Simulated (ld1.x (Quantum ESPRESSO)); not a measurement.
## Configuration tests for manganese (TM)

manganese, norm-conserving Troullier–Martins (Kleinman–Bylander form), made with ld1.x (Quantum ESPRESSO) 7.5 (PBEsol, scalar-relativistic). Core [Ar], reference 3d5 4s2 4p0. Waves: 4s (bound): rc 2.10 bohr; 3d (bound): rc 1.90 bohr; 4p (bound, empty): rc 3.15 bohr. Local part: the p channel. Core correction: none.

Energies are relative to the spin-unpolarised reference configuration 3d5 4s2 4p0; without spin polarisation the order of configurations can differ from experiment.

| valence configuration | charge | ΔE all-electron (eV) | error AE − PS (meV) |
| --- | --- | --- | --- |
| 3d5 4s1 4p0 | +1 | 8.432 | -16 |
| 3d5 4s0 4p0 | +2 | 23.944 | +29 |
| 3d4 4s0 4p0 | +3 | 56.424 | -231 |
| 3d3 4s0 4p0 | +4 | 107.145 | -794 |
| 3d5.5 4s1.5 4p0 | 0 | -0.485 | -66 |
| 3d4 4s2 4p1 | 0 | 7.828 | -422 |
| 3d5 4s0 4p1 | +1 | 13.191 | +11 |

Levels in the configuration 3d5 4s1 4p0:

| level | all-electron (eV) | pseudo (eV) |
| --- | --- | --- |
| 3d | -14.934 | -15.011 |
| 4s | -11.877 | -11.899 |

These tests converged, but a pseudo level misses the all-electron one widely, so the file describes the atom poorly there or has found another state: 3d3 4s0 4p0: empty 4s by 6.6 eV. ld1.x printed “convergence not achieved” for 3 of the counted tests; their residual had stalled under 1e-8, short of the target of 1e-14.

Note: ghost state, extra bound levels that the all-electron valence spectrum of the same l lacks: s at -29.0 eV. A true bound ghost makes a file unfit for plane-wave use.

Cost: the run behind this took 2.8 s (wall time) on one thread (processor not recorded).
